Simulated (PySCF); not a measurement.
Intended: BrZn (SMILES [Zn][Br]), doublet, geometry from GFN2-xTB (such geometries of metal compounds can be far from the true shape) (the spin is typed, not shown lowest), PySCF with B3LYP/6-31G**.

Input for PySCF:
```python
from pyscf import gto, scf, dft

mol = gto.Mole()
mol.atom = '''
    Zn   -0.00000000   -0.00000000   -1.31529867
    Br    0.00000000    0.00000000    1.12739886
'''
mol.basis = '6-31g**'
mol.spin = 1
mol.verbose = 4
mol.build()

mf = dft.UKS(mol)
mf.xc = 'b3lyp'
mf.max_cycle = 4
mf.kernel()
mf.analyze()
```

The end of what the program printed (everything before the last part of the population analysis left out):

```
spin_pop of  0 Zn 4f+1     -0.00000
spin_pop of  0 Zn 4f+2      0.00000
spin_pop of  0 Zn 4f+3     -0.00000
spin_pop of  1 Br 1s        0.00000
spin_pop of  1 Br 2s        0.00000
spin_pop of  1 Br 3s       -0.00005
spin_pop of  1 Br 4s        0.00748
spin_pop of  1 Br 5s        0.00658
spin_pop of  1 Br 2px       0.00000
spin_pop of  1 Br 2py       0.00000
spin_pop of  1 Br 2pz       0.00000
spin_pop of  1 Br 3px      -0.00000
spin_pop of  1 Br 3py      -0.00000
spin_pop of  1 Br 3pz       0.00005
spin_pop of  1 Br 4px      -0.00128
spin_pop of  1 Br 4py      -0.00128
spin_pop of  1 Br 4pz       0.26708
spin_pop of  1 Br 5px      -0.00016
spin_pop of  1 Br 5py      -0.00016
spin_pop of  1 Br 5pz       0.00528
spin_pop of  1 Br 3dxy     -0.00000
spin_pop of  1 Br 3dyz     -0.00001
spin_pop of  1 Br 3dz^2    -0.00001
spin_pop of  1 Br 3dxz     -0.00001
spin_pop of  1 Br 3dx2-y2   -0.00000
spin_pop of  1 Br 4dxy      0.00000
spin_pop of  1 Br 4dyz      0.00007
spin_pop of  1 Br 4dz^2     0.00010
spin_pop of  1 Br 4dxz      0.00007
spin_pop of  1 Br 4dx2-y2    0.00000
spin_pop of  1 Br 5dxy      0.00000
spin_pop of  1 Br 5dyz      0.00000
spin_pop of  1 Br 5dz^2     0.00001
spin_pop of  1 Br 5dxz      0.00000
spin_pop of  1 Br 5dx2-y2    0.00000
 ** Mulliken Spin Density (per atom)  **
spin density of  0 Zn =      0.71622
spin density of  1 Br =      0.28378
 ** Mulliken pop alpha/beta on meta-lowdin orthogonal AOs **
 ** Mulliken pop       alpha | beta **
In total            33.00000 | 32.00000
 ** Mulliken atomic charges   ( Nelec_alpha | Nelec_beta ) **
charge of  0Zn =      0.61912  (    15.04855     14.33233 )
charge of  1Br =     -0.61912  (    17.95145     17.66767 )
Dipole moment(X, Y, Z, Debye): -0.00000,  0.00000, -3.45078
```

Task: What went wrong, and how is it mended?

Result: max_cycle is too small for the SCF. The run doesn't converge in its 4 cycles: PySCF prints `SCF not converged.` earlier in the log, then goes on to print the populations and dipole above from the unconverged density. Mend: leave the default of 50.
```diff
 mf.xc = 'b3lyp'
-mf.max_cycle = 4
 mf.kernel()
```
The mended run converges to -4352.99387 Eh.
